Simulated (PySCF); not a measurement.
# Property card for Ga(NHMe2)Et3, `C[CH2][Ga]([CH2]C)([CH2]C)<-[NH](C)C`

Species: Ga(NHMe2)Et3, C8H22GaN.
Cartesian coordinates in Å at the PBE0-D3(BJ)/def2-SVP level; atoms count from 1:
```xyz
32
C8H22GaN angstrom
Ga     0.059   -0.138   -0.363
N      0.137   -0.050    1.806
C      0.859   -1.186    2.369
C     -1.186    0.134    2.394
H      0.685    0.797    1.959
H      1.863   -1.238    1.929
H      0.327   -2.115    2.113
H      0.945   -1.121    3.468
H     -1.143    0.222    3.494
H     -1.653    1.035    1.976
H     -1.819   -0.727    2.136
C      2.031   -0.120   -0.739
C      2.333    0.165   -2.209
H      2.482   -1.086   -0.449
H      2.525    0.644   -0.109
H      3.414    0.186   -2.434
H      1.886   -0.595   -2.871
H      1.922    1.139   -2.526
C     -0.869    1.604   -0.727
C     -0.168    2.825   -0.139
H     -1.922    1.564   -0.395
H     -0.926    1.707   -1.826
H     -0.644    3.782   -0.419
H     -0.152    2.807    0.967
H      0.884    2.886   -0.463
C     -0.975   -1.827   -0.681
C     -2.115   -1.670   -1.686
H     -1.381   -2.204    0.277
H     -0.276   -2.610   -1.023
H     -2.675   -2.607   -1.854
H     -2.845   -0.911   -1.360
H     -1.746   -1.340   -2.672
```

PBE0-D3(BJ)/def2-SVP geometry optimisation, gas phase (PySCF):

```yaml
Point_group: C1
Rotational_constants_A_B_C: 0.900, 0.783, 0.709 GHz
```

PBE0/def2-SVPD ground state and vertical TDDFT (core frozen in the response) (PySCF):

```yaml
Dipole_moment: 4.37 D
HOMO_energy: -6.22 eV
LUMO_energy: 0.03 eV
HOMO–LUMO_gap: 6.25 eV
Lowest_singlet_excitation: 5.33 eV (232 nm, f = 0.006)
Strongest_line_among_the_15_lowest_singlet_transitions: S4 at 5.87 eV (211 nm, f = 0.019)
Lowest_triplet_excitation_Tamm–Dancoff: 5.27 eV
Static_isotropic_polarisability: 138.1 au
Electronic_spatial_extent_⟨r²⟩_about_the_centre_of_nuclear_charge: 2285 bohr²
```

From B3LYP/pcSseg-1 (pcSseg-2 on Ga) ground state and GIAO shieldings, non-relativistic (PySCF):

```yaml
13C_chemical_shifts_computed_TMS_as_zero_by_class: 37.8 (C3/C4), 13.2 (C13/C20/C27), 2.4 (C12/C19/C26) ppm
1H_chemical_shifts_computed_TMS_as_zero_by_class: 2.30 (H6/H7/H8/H9/H10/H11), 1.17 (H5), 1.10 (H16/H17/H18/H23/H24/H25/H30/H31/H32), 0.16 (H14/H15/H21/H22/H28/H29) ppm
Isotropic_shieldings_of_nuclei_other_than_C_and_H_by_class: 217 (N2), 1326 (Ga1) ppm
```

Monoisotopic mass from the formula: 201.1008 u.

The polarisability is 20.47 Å³ as a volume (1 au = 0.148185 Å³), or 1.28 au for each of the 108 electrons. A dipole of 4.37 D is allowed in C1, and pure rotational transitions are dipole-allowed. The vertical singlet–triplet gap S1 − T1 is 0.06 eV (TDDFT singlet less Tamm–Dancoff triplet; S1: HOMO→LUMO, weight 0.96; T1: HOMO→LUMO, weight 0.94). In atomic units the dipole is 1.72 e·bohr (1 au = 2.5417 D). S1 lies 0.92 eV below the HOMO–LUMO gap; its leading configuration is HOMO→LUMO, weight 0.96.

 Relativistic effects, spin–orbit coupling among them, are left out although an element past zinc is present. Atoms bound to Ga lack the heavy atom's spin–orbit term in their shielding, so their NMR values are less reliable. NMR classes are plain means over equivalent atoms (diastereotopic ones count apart unless rotation or inversion swaps them), as if these changed places fast; in this geometry the members of some classes differ.

For the NMR shielding job (B3LYP/pcSseg-1 (pcSseg-2 on Ga)), hardware: AMD EPYC 9R45, 2 threads, no GPU (shared host). Cost: 38 s wall, 93 s CPU, 3.0 GiB resident at most.

One conformer stands for the species.
